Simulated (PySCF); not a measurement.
## Telling isomers of C$_{5}$H$_{4}$N$_{2}$O apart by NMR

Theoretical values (PySCF): GFN2-xTB geometry, shielding tensors at PBE0/pcSseg-1 (GIAO). Gas phase, single conformer, fast rotation and ring inversion assumed for equivalent nuclei, no relativistic terms.

Scale: 1H (σref 31.72) and 13C (σref 186.93) vs TMS (reference shieldings calculated alike). Where no couplings were computed, multiplicities follow the n + 1 count of equivalent neighbours, and m marks all less simple cases (inequivalent or close neighbours, rings, F or P nearby). Shifts are as computed. Against solution values, carbons near 30 ppm lie about +3 ppm off and those near 130 ppm about +5 ppm. Of 1211 compounds with measured shifts, 218 miss one by over three times the rms of a fit or turn the order of signals round; such compounds aren't used in these exercises.

(1) Tabulate the signals of `C#Cc1nnc(C)o1`, `C[C@H]1OC1(C#N)C#N`, `CC#Cc1ncno1` and their relative energies.

(2) What is the quickest way to tell C#Cc1nnc(C)o1 from C[C@H]1OC1(C#N)C#N?

(3) What is the quickest way to tell C#Cc1nnc(C)o1 from CC#Cc1ncno1?

(4) What is the quickest way to tell C[C@H]1OC1(C#N)C#N from CC#Cc1ncno1?

## Answers

(1) 
| SMILES | carbon types | δC | δH | E rel. (kcal/mol) |
| --- | --- | --- | --- | --- |
| C#Cc1nnc(C)o1 | 3×C 1×CH 1×CH3 | 169.7, 157.7, 95.4, 74.6, 13.8 | 3.14 (s, 1H), 2.70 (s, 3H) | 4.2 |
| C[C@H]1OC1(C#N)C#N | 3×C 1×CH 1×CH3 | 118.9, 118.4, 65.6, 33.0, 18.4 | 3.39 (m, 1H), 1.70 (d, 3H) | 0.0 |
| CC#Cc1ncno1 | 3×C 1×CH 1×CH3 | 169.0, 163.2, 108.3, 73.2, 5.6 | 8.49 (s, 1H), 2.44 (s, 3H) | 8.7 |

Energies are electronic energies at PBE0/pcSseg-1 on these geometries, without zero-point or thermal terms, each for the one conformer computed, which needn't be the lowest.

(2) Both give the same number of carbon signals, with the same numbers of each carbon type, so the positions decide. The first has a substituted aromatic carbon next to the ring oxygen (C) at 169.7 ppm, the second an epoxide ring carbon (C) at 33.0 ppm. Their most deshielded carbons lie at 169.7 and 118.9 ppm.

(3) Both give the same number of carbon signals, with the same numbers of each carbon type, so the positions decide. The first has a terminal alkyne carbon (CH) at 95.4 ppm, the second an aromatic CH between two ring heteroatoms at 163.2 ppm. Their most deshielded carbons lie at 169.7 and 169.0 ppm. In the proton spectra the most deshielded non-exchanging signals are 3.14 (s, 1H) and 8.49 (s, 1H).

(4) Both give the same number of carbon signals, with the same numbers of each carbon type, so the positions decide. The first has an epoxide ring carbon (CH) at 65.6 ppm, the second an aromatic CH between two ring heteroatoms at 163.2 ppm. Their most deshielded carbons lie at 118.9 and 169.0 ppm. In the proton spectra the most deshielded non-exchanging signals are 3.39 (m, 1H) and 8.49 (s, 1H).

Time and hardware: 3 timed runs behind this (PBE0/pcSseg-1 NMR shielding; inputs of 12 atoms) needed 14 to 25 s of wall time each, on one thread (processor not recorded).
